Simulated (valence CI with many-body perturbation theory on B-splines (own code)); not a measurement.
Rn37+: M1 decay

Calculated by valence CI with perturbative core correlation (CI+MBPT): three valence electrons over a frozen Dirac-Fock core [Kr] 4d10, a basis of 8 s, 8 p, 9 d, 9 f, 6 g, 3 h, 2 i functions for each j, with the one-electron correlation potential Σ1 (screened to all orders), the two-electron term Σ2, the three-electron term Σ3, Breit, model QED; selected single and double excitations, second order for the rest, scaled by the run's own slope (own B-spline code, finite nucleus).

The last digits are not significant, and no measured levels were compared; by estimate large intervals hold to a few tenths of a per cent, small ones and those within an open d or f shell to about a per cent. Core correlation moves these levels by up to 7500 cm⁻¹, and in measured spectra 5 to 20 % of such shifts remained as error; rates that hang on mixing are uncertain with them. The list stops below the first excitations out of the core. Only levels of the ground parity were solved; by the run's estimate the other parity begins above the list, which can be wrong where configurations are misplaced.

Lines 1 to 50 of 120 in falling wavelength, among levels below 1741300 cm⁻¹, chosen from the decays that carry over 1 % of a level's rate. Wavelengths and rates use the calculated energies. Weak lines are less certain than strong ones. Lines between different terms over intervals too small for the method are left out, as are lines whose strength nearly cancels. Where a level lies close to another of its J and parity, the split of strength between their lines is uncertain.

Levels are named by their leading jj configuration (3d3/2^4 stands for four electrons in 3d with j = 3/2), which in mixed levels can hold well under half, so a name can repeat and another be missing. Letters in brackets count levels of one name in rising energy.

```
λ vac (nm)                       Upper                       Lower  Type   A (s⁻¹)  Branch %
     515.6   (4f5/2^2 4f7/2) J=7/2 [a]   (4f5/2^2 4f7/2) J=9/2 [a]    M1  9.51e+01       6.5
     462.3   (4f5/2^2 4f7/2) J=5/2 [b]   (4f5/2^2 4f7/2) J=7/2 [b]    M1  6.63e+01       1.1
     397.4      (4f5/2^2 4f7/2) J=15/2      (4f5/2^2 4f7/2) J=13/2    M1  2.45e+02     100.0
     394.0      (4f5/2 4f7/2^2) J=15/2  (4f5/2 4f7/2^2) J=13/2 [a]    M1  1.14e+02       1.5
     390.7   (4f5/2^2 4f7/2) J=9/2 [b]   (4f5/2^2 4f7/2) J=7/2 [b]    M1  2.94e+02      11.5
     375.5       (4f5/2 4f7/2^2) J=1/2   (4f5/2 4f7/2^2) J=3/2 [a]    M1  1.80e+02       2.5
     344.0   (4f5/2^2 4f7/2) J=9/2 [a]  (4f5/2^2 4f7/2) J=11/2 [a]    M1  1.71e+02       2.5
     343.8             (4f5/2^3) J=5/2             (4f5/2^3) J=3/2    M1  7.45e+01      98.5
     317.6   (4f5/2^2 4f7/2) J=5/2 [a]             (4f5/2^3) J=5/2    M1  1.93e+02       4.6
     303.3   (4f5/2^2 4f7/2) J=3/2 [a]             (4f5/2^3) J=5/2    M1  1.07e+02       2.8
     263.0  (4f5/2 4f7/2^2) J=11/2 [a]  (4f5/2^2 4f7/2) J=11/2 [b]    M1  1.27e+02       1.7
     262.7      (4f5/2^2 4f7/2) J=13/2  (4f5/2^2 4f7/2) J=11/2 [a]    M1  1.53e+03     100.0
     257.4  (4f5/2 4f7/2^2) J=11/2 [b]   (4f5/2 4f7/2^2) J=9/2 [a]    M1  6.33e+02       9.3
     253.8       (4f5/2^2 4f7/2) J=1/2   (4f5/2^2 4f7/2) J=3/2 [a]    M1  3.56e+02       6.8
     251.2  (4f5/2 4f7/2^2) J=13/2 [b]  (4f5/2 4f7/2^2) J=11/2 [a]    M1  1.21e+02       2.4
     248.0   (4f5/2^2 4f7/2) J=3/2 [b]   (4f5/2^2 4f7/2) J=3/2 [a]    M1  7.41e+02      24.2
     242.9   (4f5/2 4f7/2^2) J=3/2 [a]   (4f5/2^2 4f7/2) J=5/2 [b]    M1  5.33e+02       4.5
     239.2   (4f5/2^2 4f7/2) J=3/2 [b]   (4f5/2^2 4f7/2) J=5/2 [a]    M1  1.74e+02       5.7
     228.9   (4f5/2^2 4f7/2) J=5/2 [b]   (4f5/2^2 4f7/2) J=5/2 [a]    M1  1.99e+02       3.2
     222.8   (4f5/2^2 4f7/2) J=9/2 [b]   (4f5/2^2 4f7/2) J=7/2 [a]    M1  1.06e+02       4.2
     209.0   (4f5/2 4f7/2^2) J=9/2 [a]   (4f5/2^2 4f7/2) J=7/2 [b]    M1  7.38e+02       5.7
     207.0  (4f5/2^2 4f7/2) J=11/2 [b]      (4f5/2^2 4f7/2) J=13/2    M1  2.15e+02      12.2
     195.9      (4f5/2 4f7/2^2) J=17/2      (4f5/2 4f7/2^2) J=15/2    M1  8.76e+02      19.4
     192.4   (4f5/2 4f7/2^2) J=7/2 [a]   (4f5/2^2 4f7/2) J=7/2 [b]    M1  3.25e+02       2.8
     186.8   (4f5/2^2 4f7/2) J=7/2 [b]             (4f5/2^3) J=5/2    M1  4.70e+03      92.9
     179.4  (4f5/2 4f7/2^2) J=13/2 [a]      (4f5/2^2 4f7/2) J=13/2    M1  1.36e+03       9.1
     178.7   (4f5/2 4f7/2^2) J=5/2 [a]   (4f5/2^2 4f7/2) J=3/2 [b]    M1  8.37e+02       9.5
     178.7      (4f5/2 4f7/2^2) J=15/2      (4f5/2^2 4f7/2) J=15/2    M1  2.83e+03      37.6
     174.5  (4f5/2^2 4f7/2) J=11/2 [b]   (4f5/2^2 4f7/2) J=9/2 [a]    M1  7.27e+02      41.2
     173.1   (4f5/2 4f7/2^2) J=9/2 [b]   (4f5/2^2 4f7/2) J=9/2 [b]    M1  2.45e+03      24.4
     165.1   (4f5/2^2 4f7/2) J=5/2 [a]             (4f5/2^3) J=3/2    M1  3.99e+03      95.4
     163.7  (4f5/2 4f7/2^2) J=11/2 [b]   (4f5/2^2 4f7/2) J=9/2 [b]    M1  8.07e+02      11.8
     161.1   (4f5/2^2 4f7/2) J=3/2 [a]             (4f5/2^3) J=3/2    M1  3.73e+03      97.2
     158.9   (4f5/2^2 4f7/2) J=7/2 [c]   (4f5/2 4f7/2^2) J=7/2 [b]    M1  4.55e+02       6.0
     158.4   (4f5/2 4f7/2^2) J=7/2 [b]   (4f5/2^2 4f7/2) J=9/2 [b]    M1  2.48e+02       5.2
     155.6   (4f5/2^2 4f7/2) J=9/2 [b]   (4f5/2^2 4f7/2) J=9/2 [a]    M1  1.56e+03      61.0
     154.6  (4f5/2^2 4f7/2) J=11/2 [a]             (4f5/2^3) J=9/2    M1  8.89e+03     100.0
     149.1   (4f5/2 4f7/2^2) J=7/2 [b]   (4f5/2^2 4f7/2) J=5/2 [b]    M1  3.44e+03      72.0
     148.9   (4f5/2 4f7/2^2) J=9/2 [a]   (4f5/2^2 4f7/2) J=7/2 [a]    M1  2.80e+03      21.5
     146.9  (4f5/2 4f7/2^2) J=11/2 [b]  (4f5/2^2 4f7/2) J=11/2 [b]    M1  4.12e+03      60.3
     146.4   (4f5/2^2 4f7/2) J=7/2 [c]   (4f5/2 4f7/2^2) J=9/2 [b]    M1  5.92e+02       7.8
     143.5       (4f5/2 4f7/2^2) J=1/2   (4f5/2^2 4f7/2) J=3/2 [b]    M1  5.24e+03      73.4
     142.1  (4f5/2 4f7/2^2) J=13/2 [b]  (4f5/2 4f7/2^2) J=13/2 [a]    M1  5.69e+02      11.4
     141.6       (4f5/2 4f7/2^2) J=1/2       (4f5/2^2 4f7/2) J=1/2    M1  7.81e+02      10.9
     141.1             (4f7/2^3) J=9/2  (4f5/2 4f7/2^2) J=11/2 [a]    M1  9.60e+02       6.4
     140.3   (4f5/2 4f7/2^2) J=7/2 [a]   (4f5/2^2 4f7/2) J=7/2 [a]    M1  2.86e+03      24.8
     138.9            (4f7/2^3) J=15/2      (4f5/2 4f7/2^2) J=15/2    M1  4.66e+03      27.5
     136.4   (4f5/2^2 4f7/2) J=3/2 [b]             (4f5/2^3) J=5/2    M1  1.89e+03      61.5
     135.1   (4f5/2 4f7/2^2) J=7/2 [a]   (4f5/2^2 4f7/2) J=5/2 [a]    M1  8.15e+03      70.6
     133.0   (4f5/2^2 4f7/2) J=5/2 [b]             (4f5/2^3) J=5/2    M1  2.87e+03      46.7
```

The calculation behind this needed 80 s of wall time on one thread of Intel Xeon at 2.3 GHz. The host was shared with other jobs.
